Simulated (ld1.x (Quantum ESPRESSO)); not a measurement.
Building the TM potential for thorium (Th) (PBE, fully relativistic).

```json
{
  "Element": "Th (Z = 90)",
  "Generator": "ld1.x (Quantum ESPRESSO) 7.5",
  "Type": "norm-conserving Troullier–Martins (Kleinman–Bylander form)",
  "Functional": "PBE",
  "Relativity": "fully relativistic",
  "Frozen core": "[Xe] 4f14 5d10 6s2",
  "Valence charge": "10",
  "Reference configuration": "5f0 6p6 6d2 7s1.5 7p0.5",
  "Partial waves": "7s (bound): rc 3.45 bohr; 6p (bound): rc 2.64 bohr; 6d (bound): rc 2.75 bohr; 5f (bound, empty): rc 1.80 bohr",
  "Local potential": "all-electron potential smoothed inside 3.35 bohr (lloc = -2)",
  "Core correction": "none"
}
```

Open shells are filled in proportion to 2j + 1 (rel_dist='average').

Occupied shells without a wave of their own: 7p. They enter only through the test configuration that unscreens the potential.

All-electron outer shells of the reference configuration (PBE, scalar-relativistic, ld1.x):

| shell | level (eV) | outermost node (bohr) | outermost maximum (bohr) |
| --- | --- | --- | --- |
| 5d | -91.58 | 0.44 | 0.83 |
| 6s | -46.57 | 0.81 | 1.42 |
| 6p | -24.00 | 0.93 | 1.67 |
| 7s | -4.83 | 1.82 | 3.49 |
| 5f | -4.47 | 0.46 | 1.15 |
| 6d | -3.62 | 1.12 | 2.40 |
| 7p | -1.57 | 2.27 | 4.83 |

Results:

```
Ghost test          : no extra level below or beside the all-electron valence levels (s, p1/2, p3/2, d3/2, d5/2, f5/2, f7/2 tested) (spherical-Bessel basis up to 400 Ry, 20 bohr box)
Configuration tests : 1 of 7 tests not solved or not reliable
```

Generation and tests took about 4.9 s on one core of a shared server CPU.
